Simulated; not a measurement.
Input file:

```yaml
crystal:
  periodic: [false, false, false]
  atoms:
    - { symbol: B, position_ang: [0.049677, -0.410804, 0.182559] }
    - { symbol: "N", position_ang: [0.008386, -0.08375, 1.564353] }
    - { symbol: H, position_ang: [-0.832939, -0.249341, 2.118601] }
    - { symbol: H, position_ang: [0.86449, -0.032912, 2.118359] }
    - { symbol: F, position_ang: [1.206479, -0.405891, -0.482981] }
    - { symbol: F, position_ang: [-1.071652, -0.696511, -0.482341] }
    - { symbol: Br, position_ang: [-0.425761, 3.332179, 1.498564] }
    - { symbol: H, position_ang: [-0.241879, 1.880529, 1.469287] }
basis:
  gaussian: { orbitals: def2-SVP }
hamiltonian:
  xc: pbe
neb:
  order_check: false
  images: 7
  f_tol: 0.05
  max_iterations: 60
  final_atoms:
    - { symbol: B, position_ang: [-0.00608121, 0.49520795, 0.18081095] }
    - { symbol: "N", position_ang: [-0.12755795, 0.15243024, 1.80237359] }
    - { symbol: H, position_ang: [-0.27594367, -0.85831927, 1.96071995] }
    - { symbol: H, position_ang: [0.73355414, 0.44727686, 2.28648018] }
    - { symbol: F, position_ang: [1.09505769, -0.19360751, -0.25498894] }
    - { symbol: F, position_ang: [-1.19666803, 0.09380613, -0.36536438] }
    - { symbol: Br, position_ang: [0.24916829, 2.51892422, 0.16488728] }
    - { symbol: H, position_ang: [-0.91472825, 0.67778037, 2.21148237] }
  initial_path:
    images:
      - { positions_ang: [[0.049677, -0.410804, 0.182559], [0.008386, -0.08375, 1.564353], [-0.832939, -0.249341, 2.118601], [0.86449, -0.032912, 2.118359], [1.206479, -0.405891, -0.482981], [-1.071652, -0.696511, -0.482341], [-0.425761, 3.332179, 1.498564], [-0.241879, 1.880529, 1.469287]] }
      - { positions_ang: [[0.03847459, -0.31886337, 0.14176002], [0.0054426, -0.05286621, 1.65264948], [-0.84528824, -0.23936422, 2.20272586], [0.86610633, 0.05911919, 2.19850918], [1.19256504, -0.32195387, -0.521012], [-1.08757735, -0.54075405, -0.52298114], [-0.39278024, 3.04611003, 1.28875455], [-0.22014172, 1.7020715, 1.54599506]] }
      - { positions_ang: [[0.02727218, -0.22692274, 0.10096103], [0.00249919, -0.02198242, 1.74094596], [-0.85763748, -0.22938744, 2.28685072], [0.86772266, 0.15115038, 2.27865937], [1.17865108, -0.23801674, -0.559043], [-1.10350271, -0.38499709, -0.56362129], [-0.35979949, 2.76004105, 1.07894509], [-0.19840444, 1.52361399, 1.62270311]] }
      - { positions_ang: [[0.01606977, -0.1349821, 0.06016205], [-0.00044421, 0.00890137, 1.82924244], [-0.86998671, -0.21941066, 2.37097558], [0.86933899, 0.24318157, 2.35880955], [1.16473712, -0.15407961, -0.597074], [-1.11942806, -0.22924014, -0.60426143], [-0.32681873, 2.47397208, 0.86913564], [-0.17666716, 1.34515649, 1.69941117]] }
      - { positions_ang: [[0.00486736, -0.04304147, 0.01936306], [-0.00338762, 0.03978517, 1.91753893], [-0.88233595, -0.20943388, 2.45510044], [0.87095532, 0.33521276, 2.43895974], [1.15082316, -0.07014248, -0.635105], [-1.13535341, -0.07348318, -0.64490158], [-0.29383797, 2.18790311, 0.65932619], [-0.15492987, 1.16669898, 1.77611923]] }
      - { positions_ang: [[0.00213021, 0.09152088, 0.05972504], [-0.0344302, 0.06794644, 1.88874759], [-0.73073788, -0.37165523, 2.33150531], [0.83660502, 0.36322879, 2.40083985], [1.13688179, -0.10100874, -0.54007599], [-1.15068207, -0.03166085, -0.57501728], [-0.15808641, 2.27065838, 0.53571646], [-0.34487947, 1.04446933, 1.88496001]] }
      - { positions_ang: [[-0.00060693, 0.22608324, 0.10008701], [-0.06547278, 0.09610771, 1.85995626], [-0.57913981, -0.53387658, 2.20791019], [0.80225473, 0.39124481, 2.36271996], [1.12294042, -0.13187499, -0.44504697], [-1.16601072, 0.01016147, -0.50513298], [-0.02233484, 2.35341366, 0.41210673], [-0.53482906, 0.92223968, 1.9938008]] }
      - { positions_ang: [[-0.00334407, 0.3606456, 0.14044898], [-0.09651537, 0.12426897, 1.83116492], [-0.42754174, -0.69609792, 2.08431507], [0.76790443, 0.41926084, 2.32460007], [1.10899905, -0.16274125, -0.35001796], [-1.18133938, 0.0519838, -0.43524868], [0.11341673, 2.43616894, 0.28849701], [-0.72477866, 0.80001002, 2.10264158]] }
      - { positions_ang: [[-0.00608121, 0.49520795, 0.18081095], [-0.12755795, 0.15243024, 1.80237359], [-0.27594367, -0.85831927, 1.96071995], [0.73355414, 0.44727686, 2.28648018], [1.09505769, -0.19360751, -0.25498894], [-1.19666803, 0.09380613, -0.36536438], [0.24916829, 2.51892422, 0.16488728], [-0.91472825, 0.67778037, 2.21148237]] }
```

Command:

```bash
$ dft run input.yaml --threads 2 --pin off --max-ram 3072MiB --backend cpu --events-out ev --progress --plain --runs-dir out
```

Hardware: 2 threads of Arm Neoverse V1, on a shared host.

Problem. Roughly how long does this run take, and how much memory?

Solution. 3 min, with a peak of 0.16 GiB, for 13 band iterations.
